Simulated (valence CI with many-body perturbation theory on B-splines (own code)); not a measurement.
Run record, Db LXXIII

Computed by valence CI with perturbative core correlation (CI+MBPT): five valence electrons over a frozen Dirac-Fock core [Ar] 3d10, a basis of 6 s, 6 p, 5 d, 3 f, 1 g functions for each j, with the one-electron correlation potential Σ1 (screened to all orders), the two-electron term Σ2, the three-electron term Σ3, Breit, model QED; selected single and double excitations, second order for the rest, scaled by the run's own slope (own B-spline code, finite nucleus).

Command, and the settings that its task file holds:

```sh
python run_cv.py task.json out
```

```
atom Db  Z=105  mass_number=268  rms_radius_fm=5.9599
core [Ar] 3d10
valence 4s2 4p3
avg = 1
basis = S
breit = 1
cap = 10000
capref = 1200
cscale = 1
de = 0.0
dress = 0
eps = 2e-08
extrap = 1
h = 0.27
hh = 1
l2 = 3
lcore = 6
maxit = 2
n2 = 5
natural = 1
nlev = 21
nno = [3, 3, 3, 2, 1]
nroot = 26
nsp = [3, 3, 2, 1, 0]
pt2 = 1
qed = 1
rpa = 1
s1 = 1
s2 = 1
s3 = 1
screen = 1
tol = 2e-05
whole = 1
```

It took 35 s on 1 thread of Arm Neoverse V1, on a shared host.

Log. The first blocks belong to the next ion, which gives the ionisation energy. Fields: 2J, parity (1 odd), roots, reference size, generating configurations, candidates as configurations/state functions, variational space P, stored matrix elements, Davidson steps; e2 is the range of second-order energies in hartree. The first line gives the box (bohr), its intervals, the orbitals and the steps of their self-consistent field. Window is the range of levels sought, series limit the energy at which the first omitted orbital would enter, core excitation an estimate of the first excitation out of the core, left out the lowest levels not solved, and shifts from estimates the range by which levels moved from their first estimate, all in cm⁻¹.

```
rmax 1.6 intervals 54 orbitals 36 references ['4s2 4p3', '4s2 4p2 4d', '4s 4p4', '4s2 4p2 4f', '4s2 4p 4d2'] scf 3 t 1.2
2J=0 par=0 roots 2 ref 22 generators 5 cand 2465/3814 P 717/999 nnz 0 it 0
2J=0 par=0 roots 2 ref 22 generators 8 cand 2463/4107 P 1159/1706 nnz 0 it 2
   second order: generators 11 cand 3623/6628 e2 -0.00002 -0.00001
reference levels 478, estimated 85, window 8432025 1/cm; series limit 19999308, core excitation 29124001
2J=3 par=1 roots 3 ref 38 generators 7 cand 5457/44744 P 925/3551 nnz 1.4e+06 it 2
2J=3 par=1 roots 3 ref 38 generators 13 cand 8761/97713 P 1969/9998 nnz 9.9e+06 it 2
   second order: generators 26 cand 10583/125992 e2 -0.00056 -0.00008
2J=3 par=0 roots 7 ref 72 generators 10 cand 6961/60449 P 885/3597 nnz 1.4e+06 it 2
2J=3 par=0 roots 7 ref 72 generators 25 cand 11856/129060 P 2022/9996 nnz 8.5e+06 it 2
   second order: generators 36 cand 12688/154261 e2 -0.00174 -0.00043
2J=5 par=0 roots 7 ref 80 generators 9 cand 6745/66321 P 845/3599 nnz 1.4e+06 it 2
2J=5 par=0 roots 7 ref 80 generators 29 cand 13466/183159 P 1927/9997 nnz 8.7e+06 it 2
   second order: generators 37 cand 13098/196589 e2 -0.00196 -0.00096
2J=5 par=1 roots 4 ref 39 generators 7 cand 6289/56800 P 812/3541 nnz 1.4e+06 it 2
2J=5 par=1 roots 4 ref 39 generators 18 cand 9687/127179 P 1859/9990 nnz 9.2e+06 it 2
   second order: generators 32 cand 14439/221285 e2 -0.00108 -0.00054
2J=1 par=1 roots 2 ref 23 generators 7 cand 5388/27685 P 1155/3526 nnz 1.2e+06 it 2
2J=1 par=1 roots 2 ref 23 generators 11 cand 7844/51374 P 2618/9992 nnz 8.4e+06 it 2
   second order: generators 22 cand 9649/68082 e2 -0.00007 -0.00004
2J=7 par=1 roots 2 ref 31 generators 4 cand 4529/43932 P 831/3528 nnz 1.4e+06 it 2
2J=7 par=1 roots 2 ref 31 generators 12 cand 9757/129926 P 1755/9998 nnz 1e+07 it 2
   second order: generators 27 cand 14199/229908 e2 -0.00054 -0.00016
2J=1 par=0 roots 5 ref 43 generators 9 cand 7240/40050 P 1162/3556 nnz 1.2e+06 it 2
2J=1 par=0 roots 5 ref 43 generators 21 cand 10658/68009 P 2686/9996 nnz 7.7e+06 it 2
   second order: generators 35 cand 11476/82244 e2 -0.00047 -0.00017
2J=7 par=0 roots 4 ref 65 generators 10 cand 8770/103829 P 731/3588 nnz 1.6e+06 it 2
2J=7 par=0 roots 4 ref 65 generators 17 cand 11531/164966 P 1670/9989 nnz 9.4e+06 it 2
   second order: generators 31 cand 13020/209929 e2 -0.00321 -0.00106
2J=9 par=0 roots 2 ref 43 generators 7 cand 7093/82406 P 842/3558 nnz 1.5e+06 it 2
2J=9 par=0 roots 2 ref 43 generators 14 cand 9387/115250 P 1821/9999 nnz 9.3e+06 it 2
   second order: generators 27 cand 12084/185683 e2 -0.00139 -0.00062
left out: unestimated 12215324, estimated 9047931, shifts from estimates -114 to 157
operators 2.0
```

The Davidson iterations stopped at their limit. The settings are bad on purpose, so the numbers may not be properties of the ion.

No measured spectrum was set against this ion. As an estimate, large intervals hold to a few tenths of a per cent, small ones and those within an open d or f shell to about a per cent. Among the levels kept, up to 430 cm⁻¹ of a level comes from second order outside the variational space, and about a tenth of that is noise between levels of different J, which matters for small intervals.

| Property | Result |
| --- | --- |
| Valence energy | -1162.11 hartree |
| Ionisation energy | 5536.2 eV (NIST: 5530 ± 70 eV (theoretical)) |
| Reference configurations for the orbitals | 4s2 4p3, 4s2 4p2 4d, 4s 4p4, 4s2 4p2 4f, 4s2 4p 4d2 |
| Radial orbitals | 36 |
| Box radius | 1.57 bohr |
| Largest variational space | 9999 |
| Lowest levels | (4s^2 4p1/2^2 4p3/2) J=3/2 0.00, (4s^2 4p1/2^2 4d3/2) J=3/2 270.58, (4s^2 4p1/2^2 4d5/2) J=5/2 406.73, (4s^2 4p1/2 4p3/2^2) J=3/2 638.73, (4s^2 4p1/2 4p3/2^2) J=5/2 646.61, (4s^2 4p1/2 4p3/2^2) J=1/2 658.49, (4s^2 4p1/2^2 4f5/2) J=5/2 698.37, (4s^2 4p1/2^2 4f7/2) J=7/2 740.99, (4s 4p1/2^2 4p3/2^2) J=5/2 830.24, (4s 4p1/2^2 4p3/2^2) J=1/2 855.48, (4s 4p1/2^2 4p3/2^2) J=3/2 857.14, (4s^2 4p1/2 4p3/2 4d3/2) J=5/2 [a] 907.09, (4s^2 4p1/2 4p3/2 4d3/2) J=3/2 [a] 908.80, (4s^2 4p1/2 4p3/2 4d3/2) J=1/2 [a] 908.82 eV |

Levels are named by their leading jj configuration (3d3/2^4 stands for four electrons in 3d with j = 3/2), which in mixed levels can hold well under half, so a name can repeat and another be missing. Letters in brackets count levels of one name in rising energy.
